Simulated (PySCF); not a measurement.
hexanethiol (C6H14S), singlet, geometry from GFN2-xTB. Base run: MP2/def2-SV(P) run with PySCF.

Input for PySCF:
```python
from pyscf import gto, scf, mp

mol = gto.Mole()
mol.atom = '''
    C    -4.27231411    0.31146578   -0.49971612
    C    -2.87333417    0.82335084   -0.81956104
    C    -1.79526299    0.00609202   -0.11170355
    C    -0.39047006    0.51335646   -0.42756318
    C     0.68205977   -0.30864411    0.28369885
    C     2.07610922    0.20295892   -0.03621755
    S     3.32341482   -0.81950689    0.84333532
    H    -4.38037944   -0.72442039   -0.81380716
    H    -5.02454415    0.90601275   -1.01276596
    H    -4.46278088    0.36541094    0.56995850
    H    -2.70863832    0.77961234   -1.89867809
    H    -2.79103017    1.86931681   -0.51507351
    H    -1.87781643   -1.03982318   -0.41606167
    H    -1.96019477    0.04970257    0.96731599
    H    -0.22370169    0.46937227   -1.50673448
    H    -0.30612076    1.55943677   -0.12267275
    H     0.60624953   -1.35514463   -0.02030705
    H     0.52383376   -0.26512387    1.36369914
    H     2.19990703    1.23440026    0.29484733
    H     2.28322793    0.13240834   -1.10435871
    H     4.38662521   -0.16053018    0.38764877
'''
mol.basis = 'def2-sv(p)'
mol.verbose = 4
mol.build()

mf = scf.RHF(mol)
mf.kernel()

pt = mp.MP2(mf)
pt.kernel()
print('E(MP2) = %.10f' % pt.e_tot)
```

Variants of this job, named by their change:

```
change                         ΔE vs base (eV)  SCF-reference <S^2>  SCF cycles  SCF-reference dipole (D)
-----------------------------  ---------------  -------------------  ----------  ------------------------
base                                      0.00                0.000          10                      1.80
charge = -1; multiplicity = 2             3.56                0.761          18                         -
charge = 1; multiplicity = 4                 …                    …          28                         -
charge = 0; multiplicity = 3                 …                    …          18                         …
charge = 1; multiplicity = 2              8.79                0.763          13                         -
charge = 0; multiplicity = 5             15.64                6.041          47                      1.29
reference = unrestricted                  0.00                0.000          11                      1.80
charge = 2; multiplicity = 1             25.10                0.000          18                         -
```

Question: Complete the blanks.

Answer: 
- charge = 1; multiplicity = 4, ΔE vs base (eV): 16.26
- charge = 1; multiplicity = 4, SCF-reference <S^2>: 3.787
- charge = 0; multiplicity = 3, ΔE vs base (eV): 5.70
- charge = 0; multiplicity = 3, SCF-reference <S^2>: 2.020
- charge = 0; multiplicity = 3, SCF-reference dipole (D): 2.08

Open shells are given as the SCF converged; they aren't shown to be the lowest states, and a large step between rows can be another state.

All states are at the same geometry, so the differences are vertical. Another spin state of an ion may lie lower. Anions depend strongly on diffuse functions, and one that lies above the neutral species isn't bound at this level. A row whose <S^2> is well above S(S+1) is a mixture of spin states.
